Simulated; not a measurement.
Reactions of C5H8, SMILES `CC#CCC`.

Isolated molecules relaxed with PBE0-D4/def2-TZVP; ΔE leaves out vibrations. CCSD(T)/CBS is the MP2 limit (def2-TZVPP, def2-QZVPP) plus CCSD(T) − MP2 in def2-TZVPP, frozen cores. This one scheme is used for every species, atoms too. DFT in def2-TZVPP. B3LYP here is the variant with VWN-RPA as its local correlation; programs differ in this. Open shells (•) are unrestricted, without spin–orbit coupling. Spin–orbit coupling would lower the free atoms: a little for C. For Ge outer-core shells are correlated without core-valence functions, so the limit isn't a true one: a few kJ/mol of doubt a bond, and 10 to 20 or more in all where bonds break to atoms. Scalar relativity is left out up to krypton. One conformer a species, not always the lowest.

```csv
reaction,CCSD(T)/CBS(def2) (kcal/mol)
`CC#CCC` + `C[S][Ge][OH]` → `C[O][Ge][S]C` + `CC#CC`,?
`CC#CCC` + `BNC` → `BN(C)CC` + `C#CC`,8.7
`CC#CCC` + `[OH][AlH2]` → `C[CH2][AlH][OH]` + `C#CC`,-2.5
`CC#CCC` + H–F → `CCC#CF` + CH₄,?
`CC#CCC` → `C=CC1CC1`,-0.8
`CC#CCC` → `C=C1CC1C`,8.9
`CC#CCC` + H–F → `CC#CCF` + CH₄,?
`CC#CCC` → 5 C• + 8 H•,1295.6
`CC#CCC` → `C=C=CCC`,3.7
`CC#CCC` → `C1=CCCC1`,-23.6
```

Task: Fill in the missing values. (Estimate.)

Result: The calculation gave: `CC#CCC` + `C[S][Ge][OH]` → `C[O][Ge][S]C` + `CC#CC`: +13.7 kcal/mol; `CC#CCC` + H–F → `CCC#CF` + CH₄: +29.0 kcal/mol; `CC#CCC` + H–F → `CC#CCF` + CH₄: +12.5 kcal/mol.

Largest T1 diagnostic: 0.015, for `C[O][Ge][S]C`.

Wall times of runs on species here (2 to 15 atoms): PBE0-D4/def2-TZVPP single point (17 runs), 0.15 to 10 s each; PBE0-D4/def2-TZVP vibrational analysis (15 runs), 1.2 s to 17 min each. They ran on 2 to 4 threads of various AMD EPYC, Arm Neoverse and Intel Xeon processors (where recorded). Some hosts were shared, and the program was a development build.
